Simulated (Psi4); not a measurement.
Here is a job for Psi4.
```
memory 2 GB

molecule {
-1 1
O    -0.00000000   -0.00000000   -0.10875384
H     0.00000000    0.00000000    0.87003075
}

set {
  basis sto-3g
  scf_type pk
  puream true
  d_convergence 1e-8
  dft_radial_points 99
  dft_spherical_points 590
}

energy('pbe0')
print_variables()
```

Task: What does this run give for the number of basis functions, nuclear repulsion energy, total energy?

Result: 
```
Property                        Result
-------------------------  -----------
number of basis functions            6
nuclear repulsion energy     4.3252 Eh
total energy               -74.3311 Eh
```

A gas-phase anion may not be bound at this level; its values then depend on the basis.
